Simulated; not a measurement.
Reactions of `B[NH][GaH][CH3]`.

Program: an electronic-structure code. Geometries: PBE0-D4/def2-TZVP. ΔE: electronic, gas phase. CBS: MP2 limit from def2 TZ/QZ plus the TZ coupled-cluster correction, frozen cores. This one scheme is used for every species, atoms too. For atomizations the MP2-based limit and the directly extrapolated one differ by several kJ/mol either way, and by 10 to 25 for some Ge, Se and Sn compounds, so smaller differences from it don't rank the levels. Functionals use def2-TZVPP. Open shells (•) are unrestricted, without spin–orbit coupling. Spin–orbit coupling would lower the free atoms: a little for B, C; clearly for Ga. Bonds to Ga are less sure, by a few kJ/mol each and by 10 to 20 or more in all where they break to atoms, as the def2 sets lack core-valence functions. Scalar relativity is left out up to krypton. Each species was taken in one conformer, which may not be the lowest.

```
                                                                                     reaction  ωB97M-V (kJ/mol)  r2SCAN-D4 (kJ/mol)
                                  `B[NH][GaH][CH3]` + `O[SiH3]` → `B[NH][GaH][O][SiH3]` + CH₄               -93                 -98
                                     `B[NH][GaH][CH3]` + `CC=N` → `BN=CC` + `[CH3][GaH][NH2]`                16                   3
`B[NH][GaH][CH3]` + `[OH][Ga]([Cl])[O][SiH3]` → `B[O][Ga]([Cl])[O][SiH3]` + `[CH3][GaH][NH2]`                 5                   5
                             `B[NH][GaH][CH3]` + `FC[SiH3]` → `B[SiH2]CF` + `[CH3][GaH][NH2]`               166                 160
                               `B[NH][GaH][CH3]` + `CNB[SiH3]` → `[CH3][GaH][SiH3]` + `BNBNC`               -46                 -45
                                   `B[NH][GaH][CH3]` + `C=C(F)S` → `C=C(F)SC` + `B[NH][GaH2]`                31                  32
                                            `B[NH][GaH][CH3]` + H₂S → `[CH3][GaH][SH]` + `BN`               -63                 -68
                       `B[NH][GaH][CH3]` + `O[SiH](S)Cl` → `BO[SiH](S)Cl` + `[CH3][GaH][NH2]`                 7                   7
                                                `B[NH][GaH][CH3]` → B• + C• + Ga• + 7 H• + N•              3781                3779
                                                 `B[NH][GaH][CH3]` + H₂ → `B[NH][GaH2]` + CH₄               -33                 -31
```

Give the CCSD(T)/CBS values in the same order. (An estimate is asked.)

The program gave: -94, 17, 4, 160, -39, 36, -59, 5, 3774, -26 kJ/mol.

Largest T1 diagnostic: 0.015, for `BN=CC`.

Wall times of runs on species here (2 to 13 atoms): PBE0-D4/def2-TZVPP single point (23 runs), 0.05 to 6.5 s each on 2 to 4 threads, plus one NVIDIA H100 GPU for one of the runs; B97M-V/def2-TZVPP single point (21 runs), 0.15 to 15 s each on 2 to 4 threads, plus one NVIDIA H100 GPU for one of the runs; PBE0-D4/def2-TZVP relaxation (23 runs), 0.15 s to 2.5 min each on 2 to 4 threads, plus one NVIDIA H100 GPU for 2 of the runs; PBE0-D4/def2-TZVP vibrational analysis (21 runs), 0.15 s to 3.7 min each on 2 to 4 threads, plus one NVIDIA H100 GPU for one of the runs. They ran on various AMD EPYC, Arm Neoverse and Intel Xeon processors (where recorded). Some hosts and some GPUs were shared with other jobs. The program was a development build.
